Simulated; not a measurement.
Input (CCSD(T)/aug-cc-pV(D+d)Z):
A basis named .json is the Basis Set Exchange file of that set.

Input:
```yaml
crystal:
  periodic: [false, false, false]
  atoms:
    - {symbol: O, position_ang: [-0.00000000, -0.00000000, -0.89733765]}
    - {symbol: Si, position_ang: [0.00000000, 0.00000000, 0.64592666]}
    - {symbol: H, position_ang: [-0.00000000, -0.00000000, -1.86427210]}
basis:
  gaussian:
    orbitals: aug-cc-pV_D+d_Z.json
total_charge: 1
magnetization: {spin_polarized: false}
correlation: {method: ccsd_t, electrons: outside_noble_gas}
output: {forces: true}
```

Output:

```
Functional definition: HF
integrals: 0.04 GiB planned
650 factors; integrals over basis functions are off by at most 1.0e-3 eV
mean field: 0.12 GiB planned
mean field evaluation 1: about -9899.2021 eV, gradient 7.2e1 eV
mean field evaluation 2: about -9899.2031 eV, gradient 7.2e1 eV
mean field evaluation 4: about -9908.7279 eV, gradient 4.2e0 eV
mean field evaluation 8: about -9908.7911 eV, gradient 3.5e-4 eV
mean field evaluation 16: about -9908.7896 eV, gradient 2.3e-1 eV
mean field -9908.79105906 eV, -364.1413550007 hartree, gradient 1.2e-6 eV, S^2 0.000000; 0 other end points of the search recorded, 0 dependent functions left out
6 core orbitals not correlated
reference -9908.79105906 eV, -364.1413550007 hartree; 5, 5 occupied and 53, 53 virtual orbitals, 650 factors
densities: 0.16 GiB planned
second order -7.15849274 eV of doubles, -0.00000000 eV of singles
coupled cluster: 0.13 GiB planned
cycle   1  -7.26834710 eV  change   -1.1e-1 eV  update   9.0e-2
cycle   2  -7.51381512 eV  change   -2.5e-1 eV  update   3.1e-2
cycle   3  -7.60075024 eV  change   -8.7e-2 eV  update   1.8e-2
cycle   4  -7.59329010 eV  change    7.5e-3 eV  update   3.3e-3
cycle   5  -7.59291329 eV  change    3.8e-4 eV  update   1.4e-3
cycle   6  -7.59347186 eV  change   -5.6e-4 eV  update   4.5e-4
cycle   7  -7.59320270 eV  change    2.7e-4 eV  update   1.6e-4
cycle   8  -7.59317971 eV  change    2.3e-5 eV  update   4.0e-5
cycle   9  -7.59319599 eV  change   -1.6e-5 eV  update   1.0e-5
cycle  10  -7.59319461 eV  change    1.4e-6 eV  update   2.7e-6
perturbative correction -0.23815827 eV, -0.0087521551 hartree
the calculation of the forces begins
Total energy: -9916.62241194 eV, -364.4291519107 hartree
Atom 0 at    -0.000000    -0.000000    -0.897338 Å, force    -0.000000     0.000000    -1.135637 eV/Å
Atom 1 at     0.000000     0.000000     0.645927 Å, force     0.000000    -0.000000     1.170681 eV/Å
Atom 2 at    -0.000000    -0.000000    -1.864272 Å, force     0.000000     0.000000    -0.035044 eV/Å
Dipole moment:    -0.000000     0.000000     0.046828 e Å
```

It need not be the lowest isomer of its formula.
